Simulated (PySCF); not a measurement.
Atomic charges by several schemes

C₈H₉OP.
Cartesian coordinates in Å at the GFN2-xTB level; atoms count from 1:
```xyz
19
C8H9OP angstrom
C     -1.5187    2.6596    0.3019
C     -1.0442    1.6614   -0.1725
P     -0.4937    0.2309   -1.0551
C     -1.1768   -1.0533    0.1275
C     -2.6923   -1.1462    0.0264
C      1.2166    0.2067   -0.4380
C      2.1825   -0.8061   -0.7066
C      3.3270   -0.4030   -0.0984
O      3.1499    0.7804    0.5138
C      1.8759    1.1452    0.3033
H     -1.9023    3.5231    0.7633
H     -0.8718   -0.7990    1.1466
H     -0.7203   -2.0114   -0.1378
H     -3.0746   -1.8979    0.7145
H     -2.9940   -1.4172   -0.9835
H     -3.1475   -0.1887    0.2727
H      2.0298   -1.7026   -1.2725
H      4.2988   -0.8505   -0.0294
H      1.5458    2.0777    0.7161
```

Density: PBE0/pcSseg-1 (PySCF); schemes: Mulliken, IAO, Hirshfeld and ESP-fitted. Isolated species at its GFN2-xTB geometry (one conformer only).

Question: Give the atomic charges in each scheme.

Answer: In e:

| atom | environment | Mulliken | IAO | Hirshfeld | ESP-fitted |
| --- | --- | --- | --- | --- | --- |
| C1 | terminal alkyne carbon | -0.341 | -0.219 | -0.092 | -0.491 |
| C2 | alkyne carbon | -0.091 | -0.270 | -0.101 | +0.149 |
| P3 | phosphine phosphorus | +0.712 | +0.582 | +0.193 | -0.264 |
| C4 | sp3 carbon bound to phosphorus | -0.428 | -0.416 | -0.106 | +0.306 |
| C5 | methyl carbon | -0.269 | -0.419 | -0.122 | -0.296 |
| C6 | substituted aromatic carbon | -0.490 | -0.268 | -0.091 | +0.280 |
| C7 | aromatic CH carbon | -0.143 | -0.224 | -0.093 | -0.513 |
| C8 | aromatic CH next to a ring oxygen | +0.174 | +0.005 | +0.006 | -0.001 |
| O9 | furan-type oxygen | -0.355 | -0.223 | -0.060 | -0.148 |
| C10 | aromatic CH next to a ring oxygen | +0.216 | +0.006 | +0.004 | -0.100 |
| H11 | alkyne hydrogen | +0.054 | +0.203 | +0.096 | +0.325 |
| H12 | methylene hydrogen | +0.159 | +0.148 | +0.035 | -0.078 |
| H13 | methylene hydrogen | +0.146 | +0.144 | +0.040 | +0.003 |
| H14 | methyl hydrogen | +0.125 | +0.146 | +0.044 | +0.057 |
| H15 | methyl hydrogen | +0.119 | +0.141 | +0.037 | +0.080 |
| H16 | methyl hydrogen | +0.132 | +0.146 | +0.034 | +0.100 |
| H17 | aromatic hydrogen | +0.075 | +0.165 | +0.056 | +0.263 |
| H18 | aromatic hydrogen | +0.107 | +0.173 | +0.064 | +0.171 |
| H19 | aromatic hydrogen | +0.099 | +0.178 | +0.055 | +0.157 |

Mean size of the charges over all atoms: Mulliken 0.223 e, IAO 0.215 e, ESP-fitted 0.199 e, Hirshfeld 0.070 e. Each set sums to the total charge, 0, to within 0.001 e. The Hirshfeld scheme weights the molecular density at each point by an atom's share of the summed free-atom densities.

Lowest charge. The schemes don't all agree: Mulliken C6 (-0.490); IAO C5 (-0.419); Hirshfeld C5 (-0.122); ESP-fitted C7 (-0.513).

Highest charge. The schemes don't all agree: Mulliken P3 (+0.712); IAO P3 (+0.582); Hirshfeld P3 (+0.193); ESP-fitted H11 (+0.325).

Question: How many electrons does the IAO scheme count on C8?

Answer: Z − q = 6 − (+0.005) = 5.995.

Question: Sum the charges by element, for elements with more than one atom.

Answer: 
```csv
element,atoms,Mulliken,IAO,Hirshfeld,ESP-fitted
C,8,-1.373,-1.805,-0.595,-0.666
H,9,+1.016,+1.445,+0.462,+1.078
```

Question: How closely do the schemes follow one another over all atoms?

Answer: Correlation coefficient and root-mean-square difference: IAO with Hirshfeld 0.99, 0.172 e; Mulliken with IAO 0.90, 0.120 e; Mulliken with Hirshfeld 0.88, 0.210 e; Hirshfeld with ESP-fitted 0.22, 0.241 e; IAO with ESP-fitted 0.15, 0.325 e; Mulliken with ESP-fitted -0.02, 0.375 e.

These values come from a run that also computed NMR shieldings. On Arm Neoverse V1, one thread, shared host, this took 48 s wall and 1.1 GiB of memory at its peak.
